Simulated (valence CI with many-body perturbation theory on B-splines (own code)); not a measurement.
**Questions on Ac²³⁺**

Computed by valence CI with perturbative core correlation (CI+MBPT): six valence electrons over a frozen Dirac-Fock core [Kr] 4d10 4f14, radial functions for each j: 9 s, 9 p, 8 d, 6 f, 3 g, 1 h, with the one-electron correlation potential Σ1, the two-electron term Σ2, the three-electron term Σ3, Breit, model QED; selected CI, second order for the rest, scaled by the run's own slope (own B-spline code, finite nucleus).

No measured levels were compared; by estimate levels hold to about 250 cm⁻¹ or 0.2 % of their energy and the worst to 1 %, as in measured heavy ions of charge 2 to 7; those with d or f electrons hold less well. Among the levels kept, up to 290 cm⁻¹ of a level comes from second order outside the variational space, and about a tenth of that is noise between levels of different J, which matters for small intervals. The list stops below the first excitations out of the core.

Levels are named by their leading jj configuration (3d3/2^4 stands for four electrons in 3d with j = 3/2), which in mixed levels can hold well under half, so a name can repeat and another be missing.

Rates and lifetimes use the calculated energies. Strong lines usually hold to 10 to 20 %, long lifetimes can be off by a factor of two.

Question: What is the ground level?

Answer: (5s^2 5p1/2^2 5p3/2^2) J=2, composition 69 % 5s2.5p4 3P + 30 % 5s2.5p4 1D, g = 1.347.

Question: What is the ionisation energy?

Answer: 652.92 eV; NIST lists 670 ± 30 eV (theoretical).

Question: What are the static dipole polarisabilities of the lowest levels?

Answer: (5s^2 5p1/2^2 5p3/2^2) J=2 0.239 (tensor 0.00097); (5s^2 5p1/2^2 5p3/2^2) J=0 0.239 bohr³, of which the core gives 0.0392.

Question: Where does the other parity begin?

Answer: At (5s^2 5p1/2^2 5p3/2 5d3/2) J=2, 92.31 eV.

Question: How well does LS coupling describe the low levels?

Answer: Among the lowest 14 levels the leading LS term, summed over configurations, holds 54 % on average. For single configurations the figures are 51 % in LS and 93 % in jj coupling. Terms mix most in the J = 3 level at 94.35 eV, where the leading one holds 28 %.

Question: Name the longest-lived excited levels whose lifetime is computed, and their main decay.

Answer: (5s^2 5p1/2^2 5p3/2^2) J=0 at 4.99 eV lives 314 ms, mostly by E2 to (5s^2 5p1/2^2 5p3/2^2) J=2; (5s^2 5p1/2^2 5p3/2 5d5/2) J=4 at 102.50 eV lives 192 μs, mostly by M1 to (5s^2 5p1/2^2 5p3/2 5d3/2) J=3; (5s^2 5p1/2 5p3/2^3) J=2 at 54.05 eV lives 1.20 μs, mostly by M1 to (5s^2 5p1/2^2 5p3/2^2) J=2.

Question: Among levels below 115.76 eV, which E1 lines absorb most strongly from the ground level?

Answer: to (5s^2 5p1/2^2 5p3/2 5d5/2) J=3 at 11.28 nm, f = 0.829; to (5s 5p1/2^2 5p3/2^3) J=2 at 10.76 nm, f = 0.416; to (5s^2 5p1/2^2 5p3/2 5d5/2) J=1 at 11.15 nm, f = 0.0698.

Run time: the run behind this needed 7.8 min of wall time on one thread of Intel Xeon at 2.3 GHz. The host was shared with other jobs, which can slow a run.
